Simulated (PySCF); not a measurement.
**Finite-field polarisability of Fe²⁺ (iron, charge +2)**

[Ar] 3d6, high-spin 5D determinant. Computed with PySCF 2.14 in aug-cc-pVDZ-DK (7s6p4d2f, 59 functions), with the spin-free X2C one-electron Hamiltonian (Gaussian nucleus). Frozen: [Ar]. Energy changes in a uniform field (μhartree):

| axis | F (au) | HF | MP2 | CCSD | CCSD(T) |
| --- | --- | --- | --- | --- | --- |
| x | 0.0077 | -100.286 | -111.301 | -111.531 | -112.618 |
| x | 0.0154 | -401.280 | -445.399 | -446.324 | -450.682 |
| z | 0.0085 | -100.865 | -108.710 | -108.624 | -109.269 |
| z | 0.017 | -403.615 | -435.049 | -434.713 | -437.298 |

By symmetry the remaining axis equals x.

Problem. Derive α along x at CCSD(T) from the two fields.

Solution. With ΔE = −αF²/2 − γF⁴/24, α = −(16 ΔE(F) − ΔE(2F))/(6F²) = 3.798 bohr³.

Problem. And the mean polarisability at each level?

Solution. The components xx, yy, zz at CCSD(T) are 3.798, 3.798, 3.024, the third axis being equal by symmetry to one of the two computed. Means: HF 3.186, MP2 3.506, CCSD 3.510, CCSD(T) 3.540 bohr³.

A double-zeta set is small for polarisabilities.
